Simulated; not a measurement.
Reactions of C$_{2}$H$_{6}$ClFSi, SMILES `FCC([SiH3])Cl`.

Calculated with an electronic-structure code (gas phase, PBE0-D4/def2-TZVP geometries, no zero-point term in ΔE). CCSD(T)/CBS adds triple-zeta CCSD(T) − MP2 to the extrapolated MP2 energy (def2 sets, frozen cores). This one scheme is used for every species. DFT in def2-TZVPP. B3LYP here is the variant with VWN-RPA as its local correlation; programs differ in this. Triplets are unrestricted, without spin–orbit coupling. def2 core potentials past Kr. For I, Y outer-core shells are correlated without core-valence functions, which leaves a few kJ/mol of doubt a bond. Each species was taken in one conformer, which may not be the lowest.

```tsv
reaction	B3LYP-D4 (eV)
`FCC([SiH3])Cl` + `[OH][Al]([SH])[SH]` → `[SiH3][O][Al]([SH])[SH]` + `FCCCl`	-1.30
`FCC([SiH3])Cl` + `C[N](C)[Y]([OH])[OH]` → `C[N](C)[Y]([OH])[O][SiH3]` + `FCCCl`	-1.31
`FCC([SiH3])Cl` → `C[SiH](F)CCl`	-2.74
`FCC([SiH3])Cl` + HI → `[SiH3]C(Cl)I` + `CF`	0.23
`FCC([SiH3])Cl` + `BC(C)(C)F` → `BC(C)(F)[SiH3]` + `CC(Cl)CF`	-0.06
`FCC([SiH3])Cl` + H₂O → `OC([SiH3])Cl` + `CF`	0.47
`FCC([SiH3])Cl` → `FC([SiH3])Cl` + `[CH2]` (triplet)	4.56
`FCC([SiH3])Cl` + `CC(N)S` → `CC(S)N[SiH3]` + `FCCCl`	-0.73
`FCC([SiH3])Cl` → `FCC[SiH2]Cl`	-1.73
`FCC([SiH3])Cl` + H₂ → `FCC[SiH3]` + HCl	-0.89
```

Problem. Give the CCSD(T)/CBS values in the same order. (Best estimate.)

Solution. Computed: -1.27, -1.32, -2.82, 0.19, -0.04, 0.61, 4.67, -0.69, -1.76, -0.90 eV.

Largest T1 diagnostic: 0.014, for `C[N](C)[Y]([OH])[OH]`.

Wall times of runs on species here (2 to 17 atoms): PBE0-D4/def2-TZVPP single point (23 runs), 0.05 to 5.5 s each on 2 to 4 threads, plus one NVIDIA H100 GPU for 2 of the runs; PBE0-D4/def2-TZVP vibrational analysis (17 runs), 0.15 s to 3.9 min each on 2 to 4 threads, plus one NVIDIA H100 GPU for one of the runs. They ran on various AMD EPYC and Arm Neoverse processors (where recorded). Some hosts and some GPUs were shared, and the program was a development build.
